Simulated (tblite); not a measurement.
Parent: `[CH:1]1=[CH:2][Si@:3]2([CH2:4][CH2:5]1)[CH2:6][CH2:7][O:8][CH2:9]2` with C1–C2–Si3–C4 6°, C2–Si3–C4–C5 -11°, Si3–C4–C5–C1 13°, C2–Si3–C6–C7 -112°, C7H12OSi.

Computed geometry: GFN2-xTB, gas phase. One conformer each, not checked by frequencies here.

```
coordinate of the parent    value
                   C1=C2  1.328 Å
                  C2–Si3  1.875 Å
                  Si3–C4  1.906 Å
                   C4–C5  1.534 Å
                  Si3–C6  1.911 Å
                   C6–C7  1.531 Å
                   C7–O8  1.407 Å
                   O8–C9  1.419 Å
                   C1–C5  1.495 Å
                  Si3–C9  1.921 Å
                C2–C1–C5   119.5°
               C1–C2–Si3   110.2°
               C2–Si3–C4    92.1°
               C2–Si3–C6   119.6°
               C2–Si3–C9   118.1°
               C4–Si3–C6   119.4°
               C4–Si3–C9   119.0°
               C6–Si3–C9    91.2°
               Si3–C4–C5   105.5°
                C1–C5–C4   111.1°
               Si3–C6–C7   101.6°
                C6–C7–O8   110.7°
                C7–O8–C9   110.6°
               Si3–C9–O8   104.8°
```

Problem. How does the shared frame change in `[F:1][C@@H:2]1[CH2:3][O:4][CH2:5][Si@:6]12[CH:7]=[CH:8][CH2:9][CH2:10]2` with F1–C2–C3–O4 -155°, C2–C3–O4–C5 53°, C3–O4–C5–Si6 -42°, O4–C5–Si6–C7 141°, C7H11FOSi? Atoms pair as C1 = C8, C2 = C7, Si3 = Si6, C4 = C10, C5 = C9, C6 = C2, C7 = C3, O8 = O4, C9 = C5 (parent first).

Solution. 
```
   parent    relative  value in the relative  change
    C1=C2       C8=C7                1.329 Å  +0.001
   C2–Si3      C7–Si6                1.871 Å  -0.004
   Si3–C4     Si6–C10                1.904 Å  -0.002
    C4–C5      C10–C9                1.535 Å  +0.001
   Si3–C6      Si6–C2                1.931 Å  +0.020
    C6–C7       C2–C3                1.530 Å  -0.001
    C7–O8       C3–O4                1.403 Å  -0.004
    O8–C9       O4–C5                1.423 Å  +0.004
    C1–C5       C8–C9                1.495 Å   0.000
   Si3–C9      Si6–C5                1.923 Å  +0.002
 C2–C1–C5    C7–C8–C9                 119.4°    -0.1
C1–C2–Si3   C8–C7–Si6                 109.8°    -0.4
C2–Si3–C4  C7–Si6–C10                  92.4°    +0.3
C2–Si3–C6   C7–Si6–C2                 119.1°    -0.5
C2–Si3–C9   C7–Si6–C5                 119.2°    +1.1
C4–Si3–C6  C10–Si6–C2                 117.8°    -1.6
C4–Si3–C9  C10–Si6–C5                 120.7°    +1.7
C6–Si3–C9   C2–Si6–C5                  90.4°    -0.8
Si3–C4–C5  Si6–C10–C9                 104.8°    -0.7
 C1–C5–C4   C8–C9–C10                 110.9°    -0.2
Si3–C6–C7   Si6–C2–C3                 102.5°    +0.9
 C6–C7–O8    C2–C3–O4                 110.0°    -0.7
 C7–O8–C9    C3–O4–C5                 111.0°    +0.4
Si3–C9–O8   Si6–C5–O4                 104.4°    -0.4
```

Of the parent's bonds, Si3–C6 changes most (+0.020 Å). Bonds of the relative outside the shared frame: F1–C2 1.384 Å. Point group C1 → C1.

Problem. How does the shared frame change in `[CH:1]1=[CH:2][Si:3]2([CH:4]=[CH:5]1)[CH2:6][CH2:7][O:8][CH2:9]2` with C1–C2–Si3–C4 0°, C2–Si3–C4–C5 0°, C2–Si3–C6–C7 135°, Si3–C6–C7–O8 -35°, C7H10OSi? Atoms pair as C1 = C5, C2 = C4, Si3 = Si3, C4 = C2, C5 = C1, C6 = C6, C7 = C7, O8 = O8, C9 = C9 (parent first).

Solution. 
```tsv
parent	relative	value in the relative	change
C1=C2	C5=C4	1.338 Å	+0.010
C2–Si3	C4–Si3	1.883 Å	+0.008
Si3–C4	Si3–C2	1.882 Å	-0.024
C4–C5	C2=C1	1.338 Å	-0.196
Si3–C6	Si3–C6	1.908 Å	-0.003
C6–C7	C6–C7	1.531 Å	0.000
C7–O8	C7–O8	1.406 Å	-0.001
O8–C9	O8–C9	1.416 Å	-0.003
C1–C5	C5–C1	1.453 Å	-0.042
Si3–C9	Si3–C9	1.921 Å	0.000
C2–C1–C5	C4–C5–C1	116.9°	-2.6
C1–C2–Si3	C5–C4–Si3	108.1°	-2.1
C2–Si3–C4	C4–Si3–C2	90.0°	-2.1
C2–Si3–C6	C4–Si3–C6	120.4°	+0.8
C2–Si3–C9	C4–Si3–C9	118.5°	+0.4
C4–Si3–C6	C2–Si3–C6	119.9°	+0.5
C4–Si3–C9	C2–Si3–C9	119.6°	+0.6
C6–Si3–C9	C6–Si3–C9	91.4°	+0.2
Si3–C4–C5	Si3–C2–C1	108.1°	+2.6
C1–C5–C4	C5–C1–C2	116.9°	+5.8
Si3–C6–C7	Si3–C6–C7	101.6°	0.0
C6–C7–O8	C6–C7–O8	110.7°	0.0
C7–O8–C9	C7–O8–C9	110.6°	0.0
Si3–C9–O8	Si3–C9–O8	104.1°	-0.7
```

Of the parent's bonds, C4–C5 changes most (-0.196 Å). Point group C1 → C1.

Timing: 3 timed runs behind this (GFN2-xTB geometry optimisation; inputs of 19 to 21 atoms) needed 0.9 to 1.3 s of wall time each, on one thread of Arm Neoverse N1. The hosts were shared with other jobs.
